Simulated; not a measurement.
One composition, many first guesses: [SiBr3]−. Multiplicity 1 throughout.

Level of theory: PBE0/def2-TZVPD, restricted.

```
                               start                                                                                                           first stationary point                                final structure  point group  ΔE (kcal/mol)
-  ---------------------------------  -------------------------------------------------------------------------------------------------------------------------------  ---------------------------------------------  -----------  -------------
A                           T-shaped   first-order saddle (C2v; T-shaped; against the end: Br–Si 2.31/2.59 against 2.38 Å; sorted bond angles differing by up to 75°)  same bonds, pyramidal, angles summing to 296°          C3v            0.0
B                    trigonal planar  saddle of order 3 (D3h; trigonal planar; against the end: Br–Si 2.54 against 2.38 Å; sorted bond angles differing by up to 22°)  same bonds, pyramidal, angles summing to 296°          C3v            0.0
C  pyramidal, angles summing to 284°                                                                                                                          minimum  same bonds, pyramidal, angles summing to 296°          C3v            0.0
```

A symmetric start tends to keep its symmetry and may stop on a saddle point; such points were followed down their imaginary modes. ΔE is the electronic energy of the final structure above the lowest one found. Bonds are judged by distance (1.2 times the sum of covalent radii, 1.32 for bridging hydrogen, 1.5 where pieces are held stiffly; atoms across a flat four-ring of two O, N, S or halogen bridges, and doubly bridged s-block atoms, are not joined). These are local relaxations, not a global search.
